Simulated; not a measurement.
One change: `FC[SiH]1C[SiH2]1` becomes `FB[SiH]1C[SiH2]1`.

PBE0-D4/def2-TZVP geometries, multiplicity 1. Each molecule was computed in one conformer, which needn't be the lowest. `FC[SiH]1C[SiH2]1` holds a close contact that its SMILES doesn't draw: H···Si 1.63 Å.

```
                             property  `FC[SiH]1C[SiH2]1`
   HOMO energy (PBE0/def2-TZVPP) / eV               -6.38
HOMO–LUMO gap (B3LYP/def2-TZVPP) / eV                4.96
 HOMO–LUMO gap (PBE0/def2-TZVPP) / eV                5.31
    LUMO energy (PBE/def2-TZVPP) / eV               -1.89
   LUMO energy (PBE0/def2-TZVPP) / eV               -1.07
  HOMO energy (B3LYP/def2-TZVPP) / eV               -6.19
```

Q: Give the same properties after the change, and the shifts. (Best estimate.)

A: Computed: 
```csv
property,`FB[SiH]1C[SiH2]1`,shift
HOMO energy (PBE0/def2-TZVPP) / eV,-6.67,-0.29
HOMO–LUMO gap (B3LYP/def2-TZVPP) / eV,4.50,-0.46
HOMO–LUMO gap (PBE0/def2-TZVPP) / eV,4.87,-0.44
LUMO energy (PBE/def2-TZVPP) / eV,-2.65,-0.76
LUMO energy (PBE0/def2-TZVPP) / eV,-1.80,-0.73
HOMO energy (B3LYP/def2-TZVPP) / eV,-6.47,-0.28
```

With PBE0 the HOMO falls by 0.29 eV and the LUMO falls by 0.73 eV, so the gap narrows by about 0.44 eV. PBE moves the HOMO by -0.33 eV and ωB97M-V by -0.19 eV. The zero-point energy changes by -39.4 kJ/mol with -3 modes.

Positive LUMOs are unbound, so they and the gaps depend on the basis.

B3LYP here is the variant with VWN-RPA as its local correlation; programs differ in this.

Wall-clock times of runs on species here (11 to 12 atoms): PBE0-D4/def2-TZVPP single point (2 runs), 3 to 3.8 s each; B97M-V/def2-TZVPP single point (2 runs), 10 to 11 s each; wB97M-V/def2-TZVPP single point (2 runs), 12 to 14 s each; PBE0-D4/def2-TZVP relaxation (2 runs), 42 to 45 s each; PBE0-D4/def2-TZVP vibrational analysis (2 runs), 2.2 to 3 min each. They ran on 4 threads of Arm Neoverse V2. The hosts were shared with other jobs. The program was a development build.
